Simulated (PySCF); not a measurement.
# Isomers of C5H8O2: computed energies against enthalpies of formation

**What was measured.**

CRC Handbook of Chemistry and Physics lists, for the gas at 298.15 K: enthalpy of formation of `CC(=O)CC(C)=O` (2,4-pentanedione) -382 kJ/mol; enthalpy of formation of `O=C1CCCCO1` (delta-valerolactone) -379.6 kJ/mol; enthalpy of formation of `C=CC(=O)OCC` -354.2 kJ/mol.

The results are set against them at the end.

Differences of these values give the isomerisation enthalpies. Geometries: PBE0-D3(BJ)/def2-SVP; runs in PySCF, gas phase, with a dispersion term only where the level names one. Total electronic energies (Eh):

```
       SMILES  PBE0-D3(BJ)/def2-SVP  PBE0/pcSseg-1
CC(=O)CC(C)=O            -345.15645     -345.36372
   O=C1CCCCO1            -345.17441     -345.37676
  C=CC(=O)OCC            -345.14564     -345.35355
```

Geometry of `CC(=O)CC(C)=O` (Å):
```
atom  x, y, z in Å
C1    -2.247    0.104    0.173
C2    -1.042   -0.609   -0.373
O3    -0.954   -1.810   -0.446
C4     0.128    0.286   -0.773
C5     0.977    0.478    0.480
C6     2.051   -0.549    0.700
O7     0.737    1.370    1.257
H8    -2.739    0.667   -0.636
H9    -1.929    0.842    0.926
H10   -2.953   -0.617    0.603
H11   -0.222    1.273   -1.103
H12    0.693   -0.221   -1.565
H13    2.840   -0.425   -0.059
H14    2.483   -0.440    1.702
H15    1.631   -1.558    0.560
```

Geometry of `O=C1CCCCO1` (Å):
```
atom  x, y, z in Å
O1     2.201    1.189    0.868
C2     1.135    0.698    0.626
C3     0.988   -0.730    0.138
C4    -0.338   -1.063   -0.528
C5    -1.465   -0.476    0.303
C6    -1.275    1.020    0.414
O7     0.015    1.405    0.871
H8     1.123   -1.352    1.041
H9     1.858   -0.936   -0.501
H10   -0.444   -2.152   -0.645
H11   -0.370   -0.633   -1.544
H12   -2.451   -0.676   -0.145
H13   -1.471   -0.931    1.309
H14   -1.442    1.495   -0.570
H15   -1.986    1.470    1.121
```

Geometry of `C=CC(=O)OCC` (Å):
```
atom  x, y, z in Å
C1     3.2696    0.3310   -0.0576
C2     1.9965    0.6942   -0.2217
C3     0.8985   -0.2407    0.1242
O4     1.0404   -1.3541    0.5644
O5    -0.2964    0.3113   -0.1183
C6    -1.4323   -0.4994    0.1681
C7    -2.6696    0.2892   -0.1732
H8     4.0955    1.0013   -0.3061
H9     3.5037   -0.6629    0.3354
H10    1.7092    1.6743   -0.6107
H11   -1.3611   -1.4330   -0.4136
H12   -1.4058   -0.7906    1.2309
H13   -3.5695   -0.3065    0.0385
H14   -2.7214    1.2149    0.4187
H15   -2.6798    0.5631   -1.2386
```

Zero-point and thermal terms are left out, so the computed numbers are electronic energies.

**Comparison with experiment**

Relative to `CC(=O)CC(C)=O`, the lowest by measurement, in kJ/mol (measured: enthalpies at 298.15 K; computed: electronic energies):

```json
{"SMILES": "CC(=O)CC(C)=O", "measured": "0.0", "PBE0-D3(BJ)/def2-SVP": "0.0", "PBE0/pcSseg-1": "0.0"}
{"SMILES": "O=C1CCCCO1", "measured": "2.4", "PBE0-D3(BJ)/def2-SVP": "-47.2", "PBE0/pcSseg-1": "-34.2"}
{"SMILES": "C=CC(=O)OCC", "measured": "27.8", "PBE0-D3(BJ)/def2-SVP": "28.4", "PBE0/pcSseg-1": "26.7"}
```

Measured values: -382 kJ/mol (298.15 K; CRC Handbook of Chemistry and Physics) for the first row; the others come from the same table. Mean unsigned miss over the other isomers: PBE0/pcSseg-1 18.9, PBE0-D3(BJ)/def2-SVP 25.1 kJ/mol. PBE0-D3(BJ)/def2-SVP and PBE0/pcSseg-1 put another isomer lowest. The two lowest measured values lie only 2.4 kJ/mol apart, so their order may not be settled by the table. One conformer stands for `CC(=O)CC(C)=O` and `C=CC(=O)OCC`, not necessarily the lowest, while the measurement averages over conformers. Where a level misses, the cause wasn't examined.

Wall-clock times with 15 atoms in the input: PBE0/pcSseg-1 NMR shielding (3 runs), 11 to 16 s each; PBE0-D3(BJ)/def2-SVP geometry optimisation (3 runs), 18 to 53 s each. They ran on one thread (processor not recorded). Each time covers all that its run computed.
